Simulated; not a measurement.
Reactions of `[OH][GeH2][GeH2][OH]`.

Program: an electronic-structure code. Geometries: PBE0-D4/def2-TZVP. ΔE: electronic, gas phase. CCSD(T)/CBS adds triple-zeta CCSD(T) − MP2 to the extrapolated MP2 energy (def2 sets, frozen cores). This one scheme is used for every species. Functionals use def2-TZVPP. For Br, Ge outer-core shells are correlated without core-valence functions, which leaves a few kJ/mol of doubt a bond. Scalar relativity is left out up to krypton. One conformer a species, not always the lowest.

```csv
reaction,HF/CBS(def2) (eV),PBE-D4 (eV),ωB97M-V (eV),ωB97X-V (eV),CCSD(T)/CBS(def2) (eV)
`[OH][GeH2][GeH2][OH]` + `C=C[SiH2]O` → `C=C[SiH](O)[GeH2][OH]` + `[OH][GeH3]`,0.20,0.06,0.07,0.06,0.07
`[OH][GeH2][GeH2][OH]` + `O[SiH3]` → `O[SiH2][GeH2][OH]` + `[OH][GeH3]`,0.18,0.16,0.18,0.16,0.18
`[OH][GeH2][GeH2][OH]` + `N[SiH](O)F` → `[OH][GeH2][NH][SiH](O)F` + `[OH][GeH3]`,-0.23,-0.03,-0.18,-0.20,-0.19
`[OH][GeH2][GeH2][OH]` + HBr → `[OH][GeH2][Br]` + `[OH][GeH3]`,-0.97,-0.63,-0.75,-0.76,-0.72
`[OH][GeH2][GeH2][OH]` + `N[SiH](O)O` → `[OH][GeH2][NH][SiH](O)O` + `[OH][GeH3]`,-0.25,-0.06,-0.22,-0.23,-0.22
`[OH][GeH2][GeH2][OH]` + H–F → `[OH][GeH2][F]` + `[OH][GeH3]`,-0.92,-0.43,-0.61,-0.66,-0.52
`[OH][GeH2][GeH2][OH]` + H₂S → `[OH][GeH2][SH]` + `[OH][GeH3]`,-0.49,-0.31,-0.38,-0.39,-0.37
```

Largest T1 diagnostic: 0.012, for `C=C[SiH](O)[GeH2][OH]`.

Wall times of runs on species here (2 to 14 atoms): PBE-D4/def2-TZVPP single point (16 runs), 0.2 to 15 s each on 2 to 4 threads, plus one NVIDIA H100 GPU for 3 of the runs; PBE0-D4/def2-TZVP vibrational analysis (13 runs), 1.2 s to 4 min each on 2 to 4 threads. They ran on various AMD EPYC, Arm Neoverse and Intel Xeon processors (where recorded). Some hosts and some GPUs were shared, so the times are rough. The program was a development build.
